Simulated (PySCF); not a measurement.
Several molecules and their computed UV-vis stick spectra, shuffled. Computed, not measured: PySCF, TDDFT PBE0/def2-SVPD, vertical, gas phase, core orbitals frozen in the response. Geometries: PBE0-D3(BJ)/def2-SVP; one conformer of each isolated species. Triplets are in the Tamm–Dancoff approximation. Relativistic effects are left out although some hold elements past zinc.

A. `N#[C][Cu]<-[NH3]`
B. `CCCCC[SiH3]`
C. `C=C(OC)[N]([GeH3])[GeH3]`

Lowest singlet levels (six at most, fewer where fewer were computed) with oscillator strengths:

1. 160 nm (f 0.025); 148 nm (f 0.018); 147 nm (f 0.008); 146 nm (f 0.028); 146 nm (f 0.010); 145 nm (f 0.134); T1 7.39 eV
2. 252 nm (f 0.000); 245 nm (f 0.020); 220 nm (f 0.000); 213 nm (f 0.006); 211 nm (f 0.130); 209 nm (f 0.001); T1 4.38 eV
3. 252 nm (f 0.024); 239 nm (f 0.000 summed over 2 states); 225 nm (f 0.000 summed over 2 states); 214 nm (f 0.225 summed over 2 states); 209 nm (f 0.000); 207 nm (f 0.000 summed over 2 states); T1 4.35 eV

Question: Which spectrum belongs to which structure?

Answer: 1 = B, 2 = C, 3 = A.
- A: S1 at 4.92 eV, HOMO→LUMO (98%); for S1 the Löwdin share of copper is 72% in HOMO and 49% in LUMO; HOMO -7.13 and LUMO -1.19 eV; point group C3v, 7 of its 10 listed states under f = 0.0005.
- B: S1 at 7.74 eV, HOMO→LUMO (98%); Löwdin shares by element: HOMO carbon 52% or more, silicon 19% (atoms not listed hold the other 29%); LUMO silicon 29%, carbon 20% or more, hydrogen 6% or more (atoms not listed hold the other 45%); HOMO -8.36 and LUMO 0.51 eV; point group Cs.
- C: S1 at 4.92 eV, HOMO→LUMO+1 (98%); Löwdin shares by element: HOMO carbon 56% or more, nitrogen 21%, oxygen 5% (atoms not listed hold the other 18%); LUMO germanium 48%, hydrogen 14% or more (atoms not listed hold the other 38%); HOMO -5.84 and LUMO 0.15 eV; point group Cs, 2 of its 6 listed states under f = 0.0005.
A and C have S1 within 0.01 eV of each other; their strongest listed levels stand at 5.80 eV (f 0.225) and 5.88 eV (f 0.130).

Cost: 3 timed runs behind this (TDDFT PBE0/def2-SVPD; inputs of 7 to 20 atoms) took 13 s to 4.3 min of wall time each, on one thread of Arm Neoverse V1 (where recorded). Some hosts were shared with other jobs, which can slow a run.
